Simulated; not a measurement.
F+, configuration [He] 2s2 2p3 3p1 (not the ground configuration). All-electron calculation, non-relativistic Kohn-Sham, SCAN, spin-unpolarised, spherical densities, point nucleus; meta-GGA in the generalised Kohn-Sham scheme. Program: a radial shooting solver on a logarithmic mesh with Libxc functionals.

Normalised radial functions P(r) = r R(r), r in bohr:

r,2s,2p
0.00914,0.1112,0.0020
0.01031,0.1240,0.0025
0.01162,0.1382,0.0032
0.01321,0.1547,0.0041
0.01489,0.1718,0.0052
0.01692,0.1916,0.0066
0.01908,0.2118,0.0083
0.02151,0.2334,0.0105
0.02445,0.2581,0.0134
0.02757,0.2826,0.0167
0.03133,0.3099,0.0213
0.03533,0.3363,0.0266
0.03983,0.3631,0.0331
0.04527,0.3914,0.0418
0.05104,0.4169,0.0518
0.05801,0.4419,0.0649
0.06541,0.4620,0.0800
0.07375,0.4776,0.0981
0.08382,0.4873,0.1215
0.0945,0.4881,0.1477
0.1074,0.4777,0.1809
0.1211,0.4553,0.2174
0.1365,0.4186,0.2597
0.1552,0.3616,0.3113
0.175,0.2899,0.3660
0.1989,0.1934,0.4306
0.2242,0.0844,0.4962
0.2528,-0.0430,0.5676
0.2873,-0.1939,0.6464
0.324,-0.3469,0.7218
0.3653,-0.5042,0.7955
0.4151,-0.6681,0.8683
0.4681,-0.8087,0.9273
0.532,-0.9358,0.9755
0.5998,-1.0235,1.0030
0.6763,-1.0736,1.0095
0.7686,-1.0815,0.9904
0.8667,-1.0456,0.9476
0.985,-0.9649,0.8766
1.111,-0.8570,0.7897
1.252,-0.7280,0.6879
1.423,-0.5801,0.5701
1.605,-0.4438,0.4588
1.824,-0.3130,0.3462
2.056,-0.2112,0.2528
2.318,-0.1333,0.1751
2.635,-0.0752,0.1110
2.971,-0.0402,0.0674
3.377,-0.0188,0.0367
3.807,-0.0084,0.0194
4.293,-0.0035,0.0095
4.879,-0.0012,0.0040
5.501,-0.0004,0.0015
6.252,-0.0001,0.0005
7.049,0.0000,0.0001
7.948,0.0000,0.0000
9.033,0.0000,0.0000
10.18,0.0000,0.0000
11.58,0.0000,0.0000
13.05,0.0000,0.0000

2s: eigenvalue -61.737 eV, 1 radial node at r = 0.243 bohr, <r> = 0.919 bohr, 90 % of the charge inside 1.44 bohr. 2p: eigenvalue -41.413 eV, 0 radial nodes, <r> = 0.903 bohr, 90 % of the charge inside 1.51 bohr.

Time and hardware: the run behind this needed 0.07 s of wall time on one thread (processor not recorded).
